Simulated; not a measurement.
The first iterations of a band of C2H7BrSi2 (12 atoms, charge 0, multiplicity 1).

Computed with RKS PBE0-D4/def2-SVP.

```yaml
movable_images: 9
climbing_image: yes
spring: 5.0 eV/Å²
optimiser: quadratic models (default)
start_path: through a guess of the saddle point
force_threshold: 0.03 eV/Å
iteration_limit: 31
end_points: relaxed
```

Initial state:

```xyz
12
Properties=species:S:1:pos:R:3
C -1.656 -0.998 0.155
Si -0.215 0.153 0.458
C 1.394 -0.268 -0.373
Si 1.232 1.385 -1.371
Br 2.182 2.772 0.205
H -1.507 -1.943 0.701
H -1.738 -1.232 -0.918
H -2.605 -0.550 0.488
H -0.097 0.675 1.844
H 2.263 -0.327 0.296
H 1.334 -1.151 -1.028
H -0.509 1.430 -0.424
```

Final state:

```xyz
12
Properties=species:S:1:pos:R:3
C -1.740 -1.026 0.282
Si -0.223 -0.025 0.735
C 1.376 -0.299 -0.284
Si 0.760 1.455 -0.657
Br 2.048 3.117 0.080
H -1.653 -2.054 0.669
H -1.855 -1.076 -0.811
H -2.649 -0.572 0.704
H 0.014 0.114 2.199
H 2.307 -0.396 0.292
H 1.354 -1.018 -1.116
H 0.337 1.724 -2.059
```

| iteration | highest image above the first end (eV) | largest band force component (eV/Å) |
| --- | --- | --- |
| 1 | 2.475 | 5.119 |
| 2 | 1.633 | 2.592 |
| 3 | 1.325 | 2.880 |

Task: Does the band converge within its limit, and where does its top end?

Result: It converged. It ended after 10 iterations with the highest image 0.981 eV above the first end. A vibrational analysis at the climbing image gives one clearly imaginary mode, 584i cm⁻¹: a first-order saddle point. The orbitals stay closed-shell, which can raise the energy where a bond breaks towards radicals; this wasn't checked here.

Run time: 6.6 min on 2 threads of Intel(R) Xeon(R) Platinum 8488C (Sapphire Rapids), on a shared host, peak memory 0.39 GiB.
